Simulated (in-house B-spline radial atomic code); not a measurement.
Spin-orbit splittings of orbital energies (j = l + 1/2 less j = l - 1/2) and ratios of mean radii (lower j over upper j) along the 32-electron series, configuration [Ar] 3d10 4s2 4p2. Computed with a radial B-spline atomic code at the basis-set limit: Dirac-Hartree-Fock, average of the configuration, finite nuclei.

```json
{"ion": "Pt46+", "Z": "78", "splitting of 3d (eV)": "86.683", "radius ratio of 3d": "0.97398", "splitting of 3p (eV)": "402.44", "radius ratio of 3p": "0.92466", "splitting of 4p (eV)": "130.54", "radius ratio of 4p": "0.94735"}
{"ion": "Au47+", "Z": "79", "splitting of 3d (eV)": "?", "radius ratio of 3d": "?", "splitting of 3p (eV)": "?", "radius ratio of 3p": "?", "splitting of 4p (eV)": "?", "radius ratio of 4p": "?"}
{"ion": "Hg48+", "Z": "80", "splitting of 3d (eV)": "97.913", "radius ratio of 3d": "0.97258", "splitting of 3p (eV)": "456.89", "radius ratio of 3p": "0.9203", "splitting of 4p (eV)": "149.47", "radius ratio of 4p": "0.94424"}
{"ion": "Tl49+", "Z": "81", "splitting of 3d (eV)": "?", "radius ratio of 3d": "?", "splitting of 3p (eV)": "?", "radius ratio of 3p": "?", "splitting of 4p (eV)": "?", "radius ratio of 4p": "?"}
{"ion": "Pb50+", "Z": "82", "splitting of 3d (eV)": "110.22", "radius ratio of 3d": "0.97113", "splitting of 3p (eV)": "517.39", "radius ratio of 3p": "0.91574", "splitting of 4p (eV)": "170.6", "radius ratio of 4p": "0.94099"}
{"ion": "Bi51+", "Z": "83", "splitting of 3d (eV)": "116.79", "radius ratio of 3d": "0.97039", "splitting of 3p (eV)": "550.09", "radius ratio of 3p": "0.91339", "splitting of 4p (eV)": "182.05", "radius ratio of 4p": "0.93931"}
{"ion": "Po52+", "Z": "84", "splitting of 3d (eV)": "123.67", "radius ratio of 3d": "0.96964", "splitting of 3p (eV)": "584.52", "radius ratio of 3p": "0.91099", "splitting of 4p (eV)": "194.13", "radius ratio of 4p": "0.93759"}
```

Fill in the row of Au47+.

splitting of 3d (eV): 92.168; radius ratio of 3d: 0.97329; splitting of 3p (eV): 428.94; radius ratio of 3p: 0.9225; splitting of 4p (eV): 139.74; radius ratio of 4p: 0.94581.

Fill in the row of Tl49+.

splitting of 3d (eV): 103.93; radius ratio of 3d: 0.97186; splitting of 3p (eV): 486.35; radius ratio of 3p: 0.91805; splitting of 4p (eV): 159.75; radius ratio of 4p: 0.94263.

With what power of Z does the column «splitting of 3d (eV)» change over this range?

A fit of the logarithm of its size against log Z from Z = 78 to 84 has slope 4.79. An unscreened hydrogenic electron would give 4 at low Z; screening and relativity both raise the apparent power.

Time and hardware: 7 timed runs behind this needed 0.47 to 0.73 s of wall time each (median 0.67 s), on one thread (processor not recorded).
